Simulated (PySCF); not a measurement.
A side-by-side comparison of computed properties.

First species: C4H8F2S.
InChI=1S/C4H8F2S/c1-3(7)2-4(5)6/h3-4,7H,2H2,1H3/t3-/m0/s1

Second species: C6H7N3Si.
Atom-mapped SMILES: `[SiH3:1][c:2]1[cH:3][cH:4][c:5]2[n:6][nH:7][n:8][c:9]2[cH:10]1` (hydrogens: H11, H12, H13 on Si1; H14 on C3; H15 on C4; H16 on N7; H17 on C10)

Levels: PBE0/pcSseg-1 for dipole moment, HOMO energy, LUMO energy and HOMO–LUMO gap; GFN2-xTB for rotational constant A and rotational constant C. Geometries: GFN2-xTB. Each species is one conformer at its optimised geometry, gas phase, non-relativistic unless stated. Electronic properties by PySCF.

Dipoles, sizes and rotational constants follow the conformer. The torsions of the flexible species, by atom-mapped SMILES:
- `[CH3:1][C@H:2]([SH:3])[CH2:4][CH:5]([F:6])[F:7]`: C1–C2–C4–C5 -173°, C2–C4–C5–F6 65°, H–S3–C2–C1 62°

Values for the first species:

| Property | Result |
| --- | --- |
| Dipole moment | 2.64 D |
| HOMO energy | -7.12 eV |
| LUMO energy | 0.28 eV |
| HOMO–LUMO gap | 7.40 eV |
| Rotational constant A | 3.308 GHz |
| Rotational constant C | 1.057 GHz |

(1) Estimate the same properties for the second species, and the change in each.

Answers

(1) 
```tsv
property	first	second	second less first
dipole moment	2.64 D	0.48 D	-2.16 D
HOMO energy	-7.12 eV	-6.92 eV	+0.20 eV
LUMO energy	0.28 eV	-1.72 eV	-2.00 eV
HOMO–LUMO gap	7.40 eV	5.20 eV	-2.20 eV
rotational constant A	3.308 GHz	3.385 GHz	+0.077 GHz
rotational constant C	1.057 GHz	0.596 GHz	-0.461 GHz
```

On the first: The dipole equals about 8.8 × 10⁻³⁰ C·m (1 D = 3.33564 × 10⁻³⁰ C·m).

On the second: The dipole matches unit charges of opposite sign 0.10 Å apart (1 e·Å = 4.8032 D). GFN2-xTB frequencies show an imaginary mode (40i cm⁻¹), so this geometry is no minimum at that level.

Of two timed runs behind this (PBE0/pcSseg-1 NMR shielding; inputs of 15 to 17 atoms), the shorter took 27 s of wall time and the longer 68 s, on one thread of Arm Neoverse N1 (where recorded). Some hosts were shared with other jobs, which can slow a run.
